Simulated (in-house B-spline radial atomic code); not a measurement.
Orbital energies and mean radii along the 75-electron series, configuration 1s2 2s2 2p6 3s2 3p6 3d10 4s2 4p6 4d10 4f14 5s2 5p6 5d3/2(4) 5d5/2(3). The effective charge is n√(-2ε), a non-relativistic measure. Computed with an all-electron radial atomic-structure program (B-spline basis): Dirac-Hartree-Fock, jj configuration that fills j = l - 1/2 first, finite nuclei.

For ions that NIST doesn't list, the configuration is carried over from the isoelectronic series.

```tsv
ion	Z	energy of 5p1/2 (Eh)	mean radius of 5p1/2 (bohr)	energy of 5d5/2 (Eh)	mean radius of 5d5/2 (bohr)	energy of 5s1/2 (Eh)	mean radius of 5s1/2 (bohr)	energy of 5d3/2 (Eh)	mean radius of 5d3/2 (bohr)	effective charge of 5p1/2
Rg36+	111	-62.943	0.45184	-46.469	0.54602	-67.073	0.44704	-47.874	0.5292	56.099
Cn37+	112	?	?	?	?	?	?	?	?	?
Fl39+	114	-71.79	0.4267	-52.841	0.51929	-76.186	0.42333	-54.5	0.50258	59.913
Mc40+	115	?	?	?	?	?	?	?	?	?
Lv41+	116	-78.099	0.41092	-57.294	0.50293	-82.664	0.40844	-59.14	0.48626	62.49
Ts42+	117	-81.385	0.4033	-59.583	0.49515	-86.03	0.40125	-61.527	0.47849	63.791
Og43+	118	-84.761	0.39584	-61.912	0.48761	-89.483	0.39422	-63.96	0.47096	65.1
```

(1) Fill in the row of Cn37+.

(2) Fill in the row of Mc40+.

(3) How does the screening of 5p1/2 change?

Results:

(1) energy of 5p1/2 (Eh): -65.813; mean radius of 5p1/2 (bohr): 0.44325; energy of 5d5/2 (Eh): -48.552; mean radius of 5d5/2 (bohr): 0.53679; energy of 5s1/2 (Eh): -70.033; mean radius of 5s1/2 (bohr): 0.43894; energy of 5d3/2 (Eh): -50.038; mean radius of 5d3/2 (bohr): 0.52002; effective charge of 5p1/2: 57.364.

(2) energy of 5p1/2 (Eh): -74.902; mean radius of 5p1/2 (bohr): 0.41872; energy of 5d5/2 (Eh): -55.047; mean radius of 5d5/2 (bohr): 0.51097; energy of 5s1/2 (Eh): -79.385; mean radius of 5s1/2 (bohr): 0.4158; energy of 5d3/2 (Eh): -56.797; mean radius of 5d3/2 (bohr): 0.49429; effective charge of 5p1/2: 61.197.

(3) Z less the effective charge goes from 54.90 at Z = 111 to 52.90 at Z = 118.

Run times: 7 timed runs behind this took 0.74 to 1.8 s of wall time each (median 1.1 s), on one thread (processor not recorded).
